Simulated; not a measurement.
The gradient vanishes at this geometry of AlBF2 (point group Cs).

```xyz
4

Al     0.7791    -0.4044    -0.8828
B     -0.6453     0.2723     0.9627
F      0.3415     0.5017    -2.2336
F     -0.5930    -0.2070     2.1538
```
Charge 0, spin multiplicity 1.

### Question
A frequency calculation with PBE/def2-TZVP, restricted as run follows. What does it show?

### Answer
Minimum. Vibrational wavenumbers (cm⁻¹): 65, 119, 182, 316, 754, 1338. Another start of this set ends 13.5 kcal/mol lower at this level (F[B](F)[Al]; C2v).
